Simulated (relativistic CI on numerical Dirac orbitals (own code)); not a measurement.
## Calculated levels, Cf¹⁹⁺

Calculated at this level of theory: Dirac-Coulomb-Breit CI, orbitals from a KLI potential per configuration, model QED, unscaled Slater integrals (own radial code, finite nucleus).

Configurations in the expansion (outside the closed core [Xe] 4f14): 5d¹⁰6s, 5d¹⁰5f, 5d¹⁰6p, 5d¹⁰6d, 5d⁹6s5f, 5d¹⁰6f, 5d⁹6s², 5d¹⁰6g, 5d¹⁰5g, 5d¹⁰7s, 5d⁹6s5g. Double excitations out of closed p, d and f shells are left out; levels of such configurations are missing from the list, as are those of other unlisted configurations, and high levels can miss mixing partners.

The lowest level is 5d¹⁰6s ²S1/2, with 100 % of that term; Hund's rules for 5d¹⁰6s give ²S with J = 1/2, in agreement.

| No. | Configuration | Term | J | E (cm⁻¹) | % | Next component (%) | Landé g |
| --- | --- | --- | --- | --- | --- | --- | --- |
| 1 | 5d¹⁰6s | ²S | 1/2 | 0 | 100 |  | 2.001 |
| 2 | 5d¹⁰5f | ²F° | 5/2 | 164066 | 100 |  | 0.855 |
| 3 | 5d¹⁰5f | ²F° | 7/2 | 185334 | 100 |  | 1.142 |
| 4 | 5d¹⁰6p | ²P° | 1/2 | 247624 | 99 | 1 5d⁹6s5f ²P° | 0.664 |
| 5 | 5d¹⁰6p | ²P° | 3/2 | 480961 | 99 | 1 5d⁹6s5f ²P° | 1.333 |
| 6 | 5d¹⁰6d | ²D | 3/2 | 865605 | 100 |  | 0.799 |
| 7 | 5d¹⁰6d | ²D | 5/2 | 904971 | 98 | 2 5d⁹6s² ²D | 1.200 |
| 8 | 5d⁹6s² | ²D | 5/2 | 959124 | 98 | 2 5d¹⁰6d ²D | 1.198 |
| 9 | 5d⁹6s5f | ⁴P° | 1/2 | 1052422 | 93 | 5 ²P° | 2.508 |
| 10 | 5d⁹6s5f | ⁴P° | 3/2 | 1064323 | 78 | 15 ⁴D° | 1.609 |
| 11 | 5d⁹6s² | ²D | 3/2 | 1074023 | 100 |  | 0.797 |
| 12 | 5d⁹6s5f | ²P° | 1/2 | 1077621 | 78 | 21 ⁴D° | 0.561 |
| 13 | 5d⁹6s5f | ⁴P° | 5/2 | 1084854 | 43 | 42 ⁴D° | 1.422 |
| 14 | 5d⁹6s5f | ⁴H° | 11/2 | 1088329 | 62 | 34 ²H° | 1.123 |
| 15 | 5d⁹6s5f | ²H° | 9/2 | 1091715 | 47 | 45 ⁴H° | 0.954 |
| 16 | 5d⁹6s5f | ²P° | 3/2 | 1096103 | 27 | 26 ²D° | 0.945 |
| 17 | 5d⁹6s5f | ⁴H° | 13/2 | 1096594 | 100 |  | 1.229 |
| 18 | 5d⁹6s5f | ⁴F° | 7/2 | 1099940 | 52 | 25 ⁴D° | 1.226 |
| 19 | 5d⁹6s5f | ⁴F° | 5/2 | 1104697 | 42 | 28 ²D° | 1.125 |
| 20 | 5d⁹6s5f | ⁴G° | 9/2 | 1107725 | 38 | 31 ⁴F° | 1.171 |
| 21 | 5d⁹6s5f | ²D° | 3/2 | 1111635 | 50 | 28 ²P° | 0.888 |
| 22 | 5d⁹6s5f | ²G° | 7/2 | 1111706 | 43 | 20 ⁴H° | 0.929 |
| 23 | 5d⁹6s5f | ²H° | 11/2 | 1114624 | 88 | 12 ⁴H° | 1.094 |
| 24 | 5d⁹6s5f | ²F° | 5/2 | 1115854 | 44 | 43 ²D° | 1.010 |
| 25 | 5d⁹6s5f | ⁴F° | 9/2 | 1123271 | 49 | 40 ²G° | 1.203 |
| 26 | 5d⁹6s5f | ⁴G° | 11/2 | 1129656 | 80 | 19 ²H° | 1.236 |
| 27 | 5d⁹6s5f | ²F° | 7/2 | 1133367 | 51 | 23 ²G° | 1.107 |
| 28 | 5d⁹6s5f | ²F° | 7/2 | 1140635 | 54 | 27 ⁴D° | 1.177 |
| 29 | 5d⁹6s5f | ²G° | 9/2 | 1143547 | 64 | 21 ²H° | 1.076 |
| 30 | 5d⁹6s5f | ²F° | 5/2 | 1144708 | 40 | 36 ²D° | 0.988 |
| 31 | 5d⁹6s5f | ⁴D° | 1/2 | 1154952 | 75 | 19 ²P° | 0.270 |
| 32 | 5d⁹6s5f | ⁴D° | 3/2 | 1160569 | 44 | 38 ²D° | 1.120 |
| 33 | 5d⁹6s5f | ⁴H° | 7/2 | 1197511 | 75 | 20 ²G° | 0.726 |
| 34 | 5d¹⁰5g | ²G | 9/2 | 1198684 | 100 |  | 1.111 |
| 35 | 5d¹⁰5g | ²G | 7/2 | 1199137 | 100 |  | 0.888 |
| 36 | 5d⁹6s5f | ²H° | 9/2 | 1205913 | 41 | 39 ⁴H° | 0.975 |
| 37 | 5d⁹6s5f | ²D° | 5/2 | 1207052 | 48 | 32 ⁴P° | 1.315 |
| 38 | 5d⁹6s5f | ²D° | 3/2 | 1208685 | 47 | 39 ⁴F° | 0.721 |
| 39 | 5d⁹6s5f | ⁴F° | 5/2 | 1219433 | 35 | 31 ⁴D° | 1.124 |
| 40 | 5d⁹6s5f | ²D° | 3/2 | 1224730 | 35 | 28 ²P° | 0.980 |
| 41 | 5d¹⁰7s | ²S | 1/2 | 1225799 | 100 |  | 2.001 |
| 42 | 5d⁹6s5f | ²H° | 11/2 | 1230826 | 59 | 26 ⁴H° | 1.128 |
| 43 | 5d⁹6s5f | ⁴G° | 5/2 | 1231414 | 61 | 34 ²F° | 0.695 |
| 44 | 5d⁹6s5f | ⁴G° | 7/2 | 1234393 | 46 | 25 ²G° | 1.041 |
| 45 | 5d⁹6s5f | ²H° | 9/2 | 1235203 | 62 | 13 ²G° | 0.977 |

Energies count from the lowest computed level; ° marks odd parity.

The mean weight of the leading LS term, summed over parents, in these 45 levels is 68 %, and that of the leading jj configuration (from the same eigenvectors) 87 %, so jj coupling describes them better and the LS labels are nominal.

At this charge transitions that keep the count of f electrons are usually good to a few per cent. Levels that differ in their count of f electrons can be misplaced by several ten thousand cm⁻¹, since the correlation energy of f electrons is missing or only estimated; rates across such gaps can be off by orders of magnitude.

LS names give the leading component of a level, which can be under half, so a name can repeat, a term be missing and a line seem to break the LS rules.

Timing: the run behind this took 1 s of wall time on one thread of Arm Neoverse V1. The host was shared with other jobs, which can slow a run.
